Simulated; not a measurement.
Program: an electronic-structure code.

Input file:

```yaml
crystal:
  lattice:
    - [0.0, 5.43, 5.43]
    - [5.43, 0.0, 5.43]
    - [5.43, 5.43, 0.0]
  atoms:
    - { symbol: Si, position: [-0.0032459, -0.03715808, 0.00511156] }
    - { symbol: Si, position: [0.04943092, 0.14772995, 0.13529122] }
    - { symbol: Si, position: [-0.0166037, 0.01700658, 0.49944472] }
    - { symbol: Si, position: [0.12134707, 0.11934442, 0.63184519] }
    - { symbol: Si, position: [0.01468638, 0.55908816, -0.06960888] }
    - { symbol: Si, position: [0.17085802, 0.59230832, 0.09978871] }
    - { symbol: Si, position: [0.01384263, 0.49369293, 0.47583193] }
    - { symbol: Si, position: [0.13769145, 0.6511702, 0.568036] }
    - { symbol: Si, position: [0.4564717, -0.00304515, 0.02312885] }
    - { symbol: Si, position: [0.61978562, 0.09095047, 0.13746663] }
    - { symbol: Si, position: [0.4960161, -0.0079178, 0.50981595] }
    - { symbol: Si, position: [0.60974549, 0.11340013, 0.64941065] }
    - { symbol: Si, position: [0.57904358, 0.45203408, 0.000301] }
    - { symbol: Si, position: [0.59267775, 0.61362244, 0.17901687] }
    - { symbol: Si, position: [0.49485567, 0.48718945, 0.54140404] }
    - { symbol: Si, position: [0.63919546, 0.61900737, 0.63435218] }
    - { symbol: C, position: [0.83397598, 0.40854741, 0.05110868] }
magnetization:
  spin_polarized: true
basis:
  ecutwfc: 420.0
kpoints:
  mp_grid: { grid: [2, 2, 2] }
hamiltonian:
  xc: pbe
  pseudopotentials: { kind: paw, paw: { folder: soft_1 } }
scf:
  occupations: { method: gaussian, width: 0.05 }
  lower_state_search: "off"
  max_iter: 64
neb:
  images: 3
  f_tol: 0.05
  max_iterations: 8
  order_check: false
  final_atoms:
    - { symbol: Si, position_ang: [-0.00085832, 0.00015866, 0.01704857] }
    - { symbol: Si, position_ang: [0.14883081, 0.12755784, 0.11364999] }
    - { symbol: Si, position_ang: [0.04132953, -0.02364698, 0.48740041] }
    - { symbol: Si, position_ang: [0.06834301, 0.1429624, 0.65108266] }
    - { symbol: Si, position_ang: [0.00933246, 0.50219393, -0.00769577] }
    - { symbol: Si, position_ang: [0.13152168, 0.62752099, 0.11941753] }
    - { symbol: Si, position_ang: [-0.0241702, 0.5164637, 0.49368034] }
    - { symbol: Si, position_ang: [0.13387224, 0.60737896, 0.6193014] }
    - { symbol: Si, position_ang: [0.52267166, 0.02361924, -0.00273065] }
    - { symbol: Si, position_ang: [0.63500013, 0.16766217, 0.14799161] }
    - { symbol: Si, position_ang: [0.43082724, -0.00378354, 0.55766219] }
    - { symbol: Si, position_ang: [0.67900817, 0.11442223, 0.61436101] }
    - { symbol: Si, position_ang: [0.50465029, 0.53523626, -0.03701268] }
    - { symbol: Si, position_ang: [0.63694979, 0.65206153, 0.09082199] }
    - { symbol: Si, position_ang: [0.49977588, 0.46876775, 0.45207925] }
    - { symbol: Si, position_ang: [0.59990568, 0.63677881, 0.59236043] }
    - { symbol: C, position_ang: [0.55151704, 0.20684321, 0.40877267] }
```

Run as:

```bash
$ dft run input.yaml --threads 2 --pin off --max-ram 5120MiB --backend cpu --events-out ev --progress --plain --runs-dir out
```

**Question.** What happens when this is run?

**Answer.** The input was rejected before any iteration.

```
Error: 17 input errors — fix all and re-run
  1. invalid value for `neb.final_atoms`: atom 0 takes position alone, and under basis.gaussian position_ang alone
  2. invalid value for `neb.final_atoms`: atom 1 takes position alone, and under basis.gaussian position_ang alone
  3. invalid value for `neb.final_atoms`: atom 2 takes position alone, and under basis.gaussian position_ang alone
  4. invalid value for `neb.final_atoms`: atom 3 takes position alone, and under basis.gaussian position_ang alone
  5. invalid value for `neb.final_atoms`: atom 4 takes position alone, and under basis.gaussian position_ang alone
  6. invalid value for `neb.final_atoms`: atom 5 takes position alone, and under basis.gaussian position_ang alone
  7. invalid value for `neb.final_atoms`: atom 6 takes position alone, and under basis.gaussian position_ang alone
[...]
 15. invalid value for `neb.final_atoms`: atom 14 takes position alone, and under basis.gaussian position_ang alone
 16. invalid value for `neb.final_atoms`: atom 15 takes position alone, and under basis.gaussian position_ang alone
 17. invalid value for `neb.final_atoms`: atom 16 takes position alone, and under basis.gaussian position_ang alone
```

Cost: the PBE path search behind this (17 atoms in its input) lasted 0.02 s of wall time on 2 threads of AMD EPYC 9R45 (Zen 5). The host was shared with other jobs. The program was a development build.
